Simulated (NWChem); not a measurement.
Molecule: BH4SCl; SMILES of its parts BCl.S

```xyz
7

B      0.9567     0.1633     0.0000
H      1.5778     0.0106    -1.0309
H      1.5778     0.0106     1.0309
Cl    -0.2108     1.5643     0.0000
S     -0.1427    -1.5547     0.0000
H     -1.0366    -1.2781     0.9786
H     -1.0366    -1.2781    -0.9786
```
Atoms are numbered in this order, from 1.

Computed with NWChem. Structure relaxed at the PBE0/def2-SVP level. Ions are spin-unrestricted doublets at the neutral geometry; other ion states weren't tried. Functional: LC-ωPBE (HJS hole) with def2-SVP; rows give the range parameter ω in 1/bohr.

```csv
range parameter (1/bohr),"vertical ionisation energy, ΔSCF (eV)",−ε(HOMO) (eV),ΔSCF minus −ε(HOMO) (eV)
0.05,___,___,___
0.25,9.95,9.20,0.75
0.30,10.08,9.61,0.47
0.40,10.29,10.26,0.03
0.80,10.66,11.43,-0.77
```

Q: Fill in the missing entries.

A: 
- 0.05, vertical ionisation energy, ΔSCF (eV): 9.64
- 0.05, −ε(HOMO) (eV): 6.80
- 0.05, ΔSCF minus −ε(HOMO) (eV): 2.84
